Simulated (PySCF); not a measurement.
A homologous series of growing length: silicon-germanium chain methyl/methyl. Gas-phase values, no solvent. One relaxed conformer stands for each flexible species; it need not be the lowest. Strings in code marks are SMILES.

All values below come from PBE-D3(BJ)/def2-TZVP // B3LYP-D3(BJ)/def2-SVP run with PySCF. All candidates: neutral, multiplicity 1. Excitations are Tamm–Dancoff values on a coarser integration grid. The basis has no diffuse functions, so Rydberg states are missing or too high.

- HOMO = -6.55 eV
- T1 excitation (TDA) = 5.61 eV
- S1 excitation (TDA) = 6.22 eV

### Question
Name which member has these values.
A. `C[SiH2][GeH2][SiH2][GeH2][SiH2][GeH2][SiH2][GeH2][CH3]`
B. `C[SiH2][GeH2][SiH2][GeH2][SiH2][GeH2][CH3]`
C. `C[SiH2][GeH2][CH3]` (C–Si–Ge–C torsion 179°)
D. `C[SiH2][GeH2][SiH2][GeH2][CH3]`

### Answer
C, `C[SiH2][GeH2][CH3]` (C–Si–Ge–C torsion 179°). The others give `C[SiH2][GeH2][SiH2][GeH2][SiH2][GeH2][SiH2][GeH2][CH3]`: -5.95 eV, 4.05 eV, 4.69 eV; `C[SiH2][GeH2][SiH2][GeH2][SiH2][GeH2][CH3]`: -6.06 eV, 4.37 eV, 5.14 eV; `C[SiH2][GeH2][SiH2][GeH2][CH3]`: -6.24 eV, 4.95 eV, 5.79 eV
